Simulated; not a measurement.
Reaction (ligand exchange at a B–Te bond): `CB[TeH]` + `NC=[Se]` → `CBNC=[Se]` + H₂Te

Gas-phase electronic energies from the program, PBE0-D4/def2-TZVP geometries. CCSD(T)/CBS adds triple-zeta CCSD(T) − MP2 to the extrapolated MP2 energy (def2 sets, frozen cores). DFT in def2-TZVPP. B3LYP here is the variant with VWN-RPA as its local correlation; programs differ in this. def2 core potentials past Kr. For Se, Te outer-core shells are correlated without core-valence functions, which leaves a few kJ/mol of doubt a bond. Scalar relativity is left out up to krypton. One conformer a species, not always the lowest.

`CB[TeH]`:

Cartesian coordinates in Å:
```
C -0.221 0.768 -0.528
B -0.543 -0.583 0.170
Te 0.826 -1.740 1.302
H -0.433 0.677 -1.601
H -0.915 1.537 -0.165
H 0.798 1.134 -0.405
H -1.630 -1.079 0.110
H 2.117 -0.714 1.115
```

`NC=[Se]`:

Cartesian coordinates in Å:
```
N 0.540 0.117 0.498
C -0.420 0.044 -0.417
Se -1.274 -1.433 -0.921
H 0.981 0.989 0.735
H 0.837 -0.723 0.970
H -0.664 1.007 -0.865
```

`CBNC=[Se]`:

Z-matrix (Å, degrees):
```
C
B 1 1.557
H 1 1.096 2 109.1
H 1 1.090 2 117.1 3 -123.2
H 1 1.096 2 108.9 3 114.0
N 2 1.428 1 124.7 3 124.8
H 2 1.197 1 120.7 3 -55.4
C 6 1.354 2 128.0 1 -0.1
H 6 1.013 2 119.2 1 179.8
Se 8 1.768 6 125.5 2 179.9
H 8 1.086 6 114.0 2 -0.1
```

H₂Te:

Cartesian coordinates in Å:
```
Te -0.499 0.032 0.595
H 0.077 1.128 -0.504
H 0.422 -1.160 -0.091
```

```json
{"level": "ωB97M-V", "ΔE (eV)": "-0.47"}
{"level": "B3LYP", "ΔE (eV)": "-0.46"}
```

(1) What does CCSD(T)/CBS give? (Best estimate.)

Largest T1 diagnostic among the species: 0.017.

## Answers

(1) The program gave: -0.42 eV. The listed levels differ from it by -0.05, -0.04 eV.

From BLYP to BHLYP (50 % exact exchange), in def2-TZVPP and without D4, ΔE moves by −0.07 eV. In def2-TZVPP, CCSD(T) changes the Hartree–Fock value by +0.05 eV (the triples alone add +0.02 eV) and MP2 changes it by +0.11 eV.

CCSD(T)/CBS has its own doubt, a few kJ/mol and more with outer-core shells, so smaller differences from it don't rank the levels.

Wall-clock times of runs on species here (3 to 11 atoms): PBE0-D4/def2-TZVPP single point (4 runs), 0.25 to 3 s each; B97M-V/def2-TZVPP single point (4 runs), 0.9 to 22 s each; wB97M-V/def2-TZVPP single point (4 runs), 0.95 to 12 s each; PBE0-D4/def2-TZVP relaxation (4 runs), 1.4 to 37 s each; CCSD(T)/def2-TZVPP single point (4 runs), 0.75 s to 3.7 min each; PBE0-D4/def2-TZVP vibrational analysis (4 runs), 1.5 s to 7.5 min each. They ran on 2 to 4 threads of various Arm Neoverse and Intel Xeon processors (where recorded). Some hosts were shared with other jobs. The program was a development build.
